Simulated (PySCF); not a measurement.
## [Tm(Cp)(CH3)2]−: one run

[Tm(Cp)(CH3)2]− (singlet in the valence; each metal's 4f electrons, 13 of them, lie in its core potential, out of spins and levels). PySCF 2.14.0, RKS PBE0, Tm lcecp-0-SVP with ECP59, C def2-SVP, H def2-SVP; non-relativistic Hamiltonian with scalar-relativistic core potentials where named; density fitting; no spin-orbit coupling. The geometry is an unrelaxed template.

```python
mol = gto.M(atom='''
Tm     0.00000     0.00000     0.00000
C      0.00000     1.21000     2.40250
C     -1.15080     0.37390     2.40250
C     -0.71120    -0.97890     2.40250
C      0.71120    -0.97890     2.40250
C      1.15080     0.37390     2.40250
H      0.00000     2.30000     2.45250
H     -2.18740     0.71070     2.45250
H     -1.35190    -1.86070     2.45250
H      1.35190    -1.86070     2.45250
H      2.18740     0.71070     2.45250
C      1.90560     0.00000    -1.70270
H      1.83420     0.89000    -2.32790
H      2.86130     0.00000    -1.17840
H      1.83420    -0.89000    -2.32790
C     -1.90560     0.00000    -1.70270
H     -1.83420    -0.89000    -2.32790
H     -2.86130     0.00000    -1.17840
H     -1.83420     0.89000    -2.32790''',
    basis={'Tm': 'lcecp-0-SVP', 'C': 'def2-SVP', 'H': 'def2-SVP'},
    ecp={'Tm': 'lcecp-0-SVP'},
    charge=-1, spin=0)
mf = dft.RKS(mol, xc='PBE0')
mf.grids.atom_grid = (50, 194)  # f atoms: unpruned, at least (60, 302)
mf = mf.density_fit()  # fitting sets: Tm AutoAux, C def2-universal-JKFIT, H def2-universal-JKFIT
mf.conv_tol = 1e-08; mf.max_cycle = 55
mf.kernel(dm0)  # dm0: free metal ions and neutral atoms
```

Run from Python with OMP_NUM_THREADS=4; the lines above give its settings. Where DIIS fails, smearing, a level shift and second-order steps follow.
It took 26 s on 4 threads of Intel(R) Xeon(R) Processor @ 2.50GHz (Skylake/Cascade Lake) (shared host), peak memory 1.3 GiB.

The 4f levels lie in the core potential and are missing.

Task: What are the Mulliken charges and spins?

Result: 
```csv
atom,charge (e),spin (e)
Tm1,0.473,0.000
C2,-0.125,0.000
C3,-0.081,0.000
C4,-0.109,0.000
C5,-0.109,0.000
C6,-0.081,0.000
H7,-0.004,0.000
H8,0.005,0.000
H9,-0.001,0.000
H10,-0.001,0.000
H11,0.005,0.000
C12,-0.507,0.000
H13,0.012,0.000
H14,-0.004,0.000
H15,0.012,0.000
C16,-0.507,0.000
H17,0.012,0.000
H18,-0.004,0.000
H19,0.012,0.000
```
The spin of the 4f electrons in the core isn't counted.

An lcecp potential fixes the number of 4f electrons, so in runs with it no electron can move into or out of that shell.
